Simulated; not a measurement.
Values are calculated unless marked as measured or tabulated.
The selenium ion Se2+, 32 electrons, occupied as [Ar] 3d10 4s2 4p2. Code: a radial shooting solver on a logarithmic mesh with Libxc functionals. Model: Dirac Kohn-Sham, exchange-only LDA, spin-unpolarised, spherical densities, point nucleus; open shells are shared between the two j in proportion to 2j + 1.

Normalised radial functions P(r) = r R(r) (large component), r in bohr:

r           4s1/2    4p3/2
0.00329    0.0531   0.0014
0.004283   0.0662   0.0023
0.005622   0.0821   0.0039
0.007321   0.0995   0.0064
0.009609   0.1188   0.0106
0.01251    0.1370   0.0171
0.01629    0.1517   0.0271
0.02139    0.1582   0.0426
0.02785    0.1495   0.0644
0.03626    0.1184   0.0941
0.0476     0.0563   0.1328
0.06198   -0.0337   0.1742
0.0807    -0.1409   0.2097
0.1059    -0.2369   0.2218
0.1379    -0.2676   0.1868
0.181     -0.1851   0.0835
0.2357     0.0141  -0.0770
0.307      0.2630  -0.2513
0.4029     0.4255  -0.3591
0.5247     0.3559  -0.3122
0.6832     0.0395  -0.0934
0.8967    -0.4121   0.2487
1.168     -0.7635   0.5721
1.52      -0.8695   0.7613
1.996     -0.7078   0.7442
2.599     -0.4219   0.5534
3.411     -0.1710   0.2994
4.441     -0.0460   0.1152
5.783     -0.0073   0.0286

4s1/2: eigenvalue -36.464 eV, 3 radial nodes at r = 0.0566, 0.232, 0.701 bohr, <r> = 1.69 bohr, 90 % of the charge inside 2.50 bohr. 4p3/2: eigenvalue -24.195 eV, 2 radial nodes at r = 0.210, 0.740 bohr, <r> = 2.01 bohr, 90 % of the charge inside 3.01 bohr.

Run time: the calculation behind this took 0.12 s of wall time on one thread (processor not recorded).
